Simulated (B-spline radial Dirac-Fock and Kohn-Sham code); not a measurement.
## Compton profile of Sg⁺

System: seaborgium as Sg⁺, configuration [Rn] 5f14 6d3 7s2 (predicted ground configuration).

Input file task.json (cfg lists n, l and occupation; rrms is the nuclear radius in fm):

```json
{"items": [{
  "Z": 106,
  "q": 1,
  "cfg": [[1, 0, 2], [2, 0, 2], [2, 1, 6], [3, 0, 2], [3, 1, 6], [3, 2, 10], [4, 0, 2], [4, 1, 6], [4, 2, 10], [4, 3, 14], [5, 0, 2], [5, 1, 6], [5, 2, 10], [5, 3, 14], [6, 0, 2], [6, 1, 6], [6, 2, 3], [7, 0, 2]],
  "A": 269,
  "rrms": 5.9666,
  "do": ["scatter"],
  "s": [0.0, 0.05, 0.1, 0.15, 0.2, 0.25, 0.3, 0.35, 0.4, 0.45, 0.5, 0.6, 0.7, 0.8, 0.9, 1.0, 1.1, 1.2, 1.4, 1.6, 1.8, 2.0, 2.5, 3.0, 3.5, 4.0, 5.0, 6.0],
  "pz": [0, 0.1, 0.2, 0.3, 0.4, 0.5, 0.6, 0.8, 1.0, 1.2, 1.4, 1.6, 1.8, 2.0, 2.5, 3.0, 4.0, 5.0, 7.0, 10.0, 15.0, 20.0, 30.0, 40.0, 60.0, 100.0],
  "hv_scatter": [2000, 8047.8, 17479.3, 20000, 30000, 100000, 200000, 500000]
}]}
```

Run with: `python xray_run.py task.json out`

Method: the impulse approximation on relativistic Hartree-Fock (Dirac-Fock) wave functions, averaged over the configuration. Computed with a radial B-spline solver. pz is in atomic units of momentum; subshell profiles are per electron, for a selection of subshells; open shells are spread over both j values by their weights.

```
 pz   J total   J 3d5/2   J 5d5/2   J 5f7/2   J 7s1/2
  0     12.15    0.0212     0.111     0.115      1.19
0.1     12.00    0.0212     0.111     0.115      1.12
0.2     11.59    0.0212     0.111     0.115     0.928
0.3     11.05    0.0212     0.111     0.115     0.682
0.4     10.51    0.0212     0.111     0.115     0.448
0.5     10.05    0.0212     0.111     0.115     0.269
0.6     9.666    0.0212     0.111     0.115     0.155
0.8     9.065    0.0212     0.111     0.115    0.0691
  1     8.494    0.0212     0.111     0.115    0.0611
1.2     7.892    0.0212     0.111     0.114    0.0580
1.4     7.307    0.0212     0.110     0.114    0.0467
1.6     6.790    0.0212     0.109     0.112    0.0324
1.8     6.360    0.0212     0.108     0.111    0.0203
  2     6.011    0.0212     0.106     0.108    0.0122
2.5     5.366    0.0212    0.0977    0.0984   0.00507
  3     4.826    0.0212    0.0853    0.0851   0.00465
  4     3.741    0.0212    0.0542    0.0553   0.00299
  5     2.841    0.0212    0.0277    0.0311   0.00108
  7     1.902    0.0211   0.00686   0.00748  0.000555
 10     1.281    0.0204   0.00524   0.00201  0.000200
 15    0.6754    0.0173   0.00142   0.00158  7.22e-05
 20    0.3932    0.0124  0.000450  0.000682  3.06e-05
 30    0.1633   0.00455  0.000330  8.43e-05  7.00e-06
 40   0.08103   0.00139  0.000124  1.12e-05  4.67e-06
 60   0.02748  0.000138  1.28e-05    < 1e-6    < 1e-6
100  0.007047  3.41e-06    < 1e-6    < 1e-6    < 1e-6
```

J(0) = 12.15. The 7s1/2 subshell gives the largest part, 20 %.

Mean momentum ⟨p⟩ by subshell (a.u.): 1s1/2 152, 2s1/2 53.6, 2p1/2 68.5, 2p3/2 49.0, 3s1/2 25.6, 3p1/2 30.3, 3p3/2 24.5, 3d3/2 29.4, 3d5/2 27.9, 4s1/2 13.8, 4p1/2 15.5, 4p3/2 13.2, 4d3/2 14.9, 4d5/2 14.3, 4f5/2 16.0, 4f7/2 15.7, 5s1/2 7.27, 5p1/2 7.87, 5p3/2 6.73, 5d3/2 7.01, 5d5/2 6.71, 5f5/2 6.06, 5f7/2 5.89, 6s1/2 3.20, 6p1/2 3.28, 6p3/2 2.57, 6d3/2 2.00, 6d5/2 1.86, 7s1/2 0.967.
